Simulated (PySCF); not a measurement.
# Electron correlation in Bk⁸³⁺ (berkelium, charge +83)

[Ne] 3s2 3p2, high-spin 3P determinant. All numbers are calculated (PySCF 2.14, the spin-free X2C one-electron Hamiltonian (Gaussian nucleus), in an even-tempered Gaussian basis (16 s from 31 bohr⁻², ratio 2.5; 13 p from 40 bohr⁻², ratio 2.5; 4 d from 150 bohr⁻², ratio 2.7; 4 f from 230 bohr⁻², ratio 2.7)). Frozen: 1s2; 12 electrons correlated; the 18 highest virtual orbitals of each spin left out.

| level | correlation energy (mhartree) |
| --- | --- |
| CCSD | -578.06 |
| (T) | -0.19 |
| CCSD(T) | -578.25 |

Diagnostics: T1 = 0.00011, D1 = 0.0004, largest double amplitude 0.015.

Spin-orbit coupling is strong in this species (close to jj coupling), so the high-spin LS determinant is a model state, not a physical level.

Cost of the coupled-cluster step: roughly 21 core-seconds, for 12 correlated electrons.

At this charge the one-electron X2C treatment keeps the bare 1/r₁₂, with no two-electron picture change or Breit term. The effect here is smaller than on the frozen 1s shell; and a scalar Hamiltonian misses the large spin-orbit splitting of the p shells, which matters for ns² → np² pairs.

Spin-orbit coupling is strong in this species, so the high-spin LS determinant is a model state.
